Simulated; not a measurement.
The gradient vanishes at this geometry of [BH3]+.

```xyz
4

B      0.1381     0.2390     0.0000
H      1.2583    -0.2386     0.0000
H     -0.8358     0.9702     0.0000
H     -0.5605    -0.9706     0.0000
```
Charge +1, spin multiplicity 2.

Question: Minimum or saddle, according to PBE/cc-pVDZ, unrestricted?

Answer: First-order saddle, 560i cm⁻¹. Modes (cm⁻¹): 560i, 842, 911, 1395, 2449, 2651. The lowest imaginary mode moves mainly H4, H2, H3. Stepping along it and relaxing lowers the energy by 0.131 eV: the long B1–H4 bond shortens, and the centre is planar with angles of 69°, 145° and 145° (that point against this one: B–H 1.19/1.30 against 1.22/1.40 Å; sorted bond angles differing by up to 48°), and the point group is then C2v (minimum). At the final point <S²> = 0.75.
